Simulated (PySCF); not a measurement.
Spectra and structures to be paired. Method: TDDFT wB97X-D/def2-SVPD, vertical, gas phase, core orbitals frozen in the response in PySCF. Geometries: PBE0-D3(BJ)/def2-SVP; one conformer of each isolated species. Triplets are in the Tamm–Dancoff approximation.

A. `CC[C@@H]1CBCCC1`
B. `CB(C)CC=C(C)C`
C. `[O+]#[C-]->[Ni](<-[PH3])(<-[PH3])<-[PH3]`
D. `C(/C)(CC)=C(\C)CB`
E. `FC[C@H]1CC[SiH2]O1`

Lowest singlet levels (six at most, fewer where fewer were computed) with oscillator strengths:

1. 6.11 eV (f 0.293); 6.84 eV (f 0.039); 7.12 eV (f 0.025); 7.18 eV (f 0.000); 7.46 eV (f 0.078); 7.91 eV (f 0.015); T1 4.17 eV
2. 5.90 eV (f 0.002); 6.06 eV (f 0.002); 7.80 eV (f 0.006); 7.97 eV (f 0.031); 8.01 eV (f 0.024); 8.11 eV (f 0.015); T1 5.46 eV
3. 4.17 eV (f 0.000); 4.44 eV (f 0.030); 4.45 eV (f 0.002); 4.47 eV (f 0.032); 4.49 eV (f 0.001); 4.83 eV (f 0.056); T1 3.67 eV
4. 5.56 eV (f 0.006); 6.33 eV (f 0.013); 6.68 eV (f 0.001); 6.82 eV (f 0.442); 7.14 eV (f 0.056); 7.31 eV (f 0.019); T1 4.26 eV
5. 7.23 eV (f 0.002); 7.92 eV (f 0.032); 7.93 eV (f 0.027); 8.43 eV (f 0.030); 8.58 eV (f 0.027); 8.67 eV (f 0.014); T1 6.95 eV

Question: Match each spectrum to its molecule.

Answer: 1 = D, 2 = A, 3 = C, 4 = B, 5 = E.
- A: S1 at 5.90 eV, HOMO→LUMO (86%); Löwdin shares by element: HOMO carbon 39% or more, boron 16% (atoms not listed hold the other 44%); LUMO boron 48%, carbon 24% or more, hydrogen 8% or more (atoms not listed hold the other 20%); HOMO -9.75 and LUMO 1.26 eV.
- B: S1 at 5.56 eV, HOMO→LUMO (88%); Löwdin shares by element: HOMO carbon 75% or more (atoms not listed hold the other 25%); LUMO boron 40%, carbon 35% or more (atoms not listed hold the other 24%); HOMO -8.17 and LUMO 1.70 eV.
- C: S1 at 4.17 eV, HOMO→LUMO+1/LUMO+2 (≥29%), HOMO-1→LUMO+1/LUMO+2 (≥18%), HOMO-1→LUMO (9%); Löwdin shares by element: HOMO (one of a set within 0.03 eV) nickel 57%, phosphorus 16% or more, carbon 7% (atoms not listed hold the other 20%); LUMO (one of a set within 0.03 eV) nickel 27%, phosphorus 19% or more, hydrogen 8% or more (atoms not listed hold the other 46%); HOMO -7.76 and LUMO 1.63 eV.
- D: S1 at 6.11 eV, HOMO→LUMO (90%); Löwdin shares by element: HOMO carbon 56% or more, boron 17% (atoms not listed hold the other 27%); LUMO carbon 50% or more, boron 13% (atoms not listed hold the other 37%); HOMO -8.71 and LUMO 1.46 eV.
- E: S1 at 7.23 eV, HOMO→LUMO (86%); Löwdin shares by element: HOMO oxygen 46%, carbon 12% or more, silicon 10%, hydrogen 8% or more (atoms not listed hold the other 23%); LUMO silicon 38%, hydrogen 25% or more, oxygen 13% (atoms not listed hold the other 24%); HOMO -9.97 and LUMO 1.97 eV.

A slash joins orbitals within 0.01 eV of each other, whose weights are summed (≥ marks a lower bound).


Cost: 5 timed runs behind this (TDDFT wB97X-D/def2-SVPD; inputs of 15 to 23 atoms) took 77 s to 13 min of wall time each (median 4 min), on one thread of various Arm Neoverse and Intel Xeon processors. The hosts were shared with other jobs.
